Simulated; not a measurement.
The numbers below are computed, except where a source is named.
Fe3+, configuration [Ne] 3s1 3p6 3d5 4f1 (not the ground configuration). Code: a radial shooting solver on a logarithmic mesh with Libxc functionals. Model: non-relativistic Kohn-Sham, TASK exchange with Perdew-Wang LDA correlation, spin-unpolarised, spherical densities, point nucleus; meta-GGA in the generalised Kohn-Sham scheme.

X-ray form factor f0, the Fourier transform of the density (f0(0) = 23):

sin(theta)/lambda (1/angstrom),f0 (electrons)
0.05,22.414
0.1,21.295
0.15,20.223
0.2,19.088
0.25,17.796
0.3,16.418
0.4,13.748
0.5,11.495
0.6,9.776
0.8,7.661
1,6.526
1.25,5.538
1.5,4.650
2,3.133

Run time: the run behind this needed 0.11 s of wall time on one thread (processor not recorded).
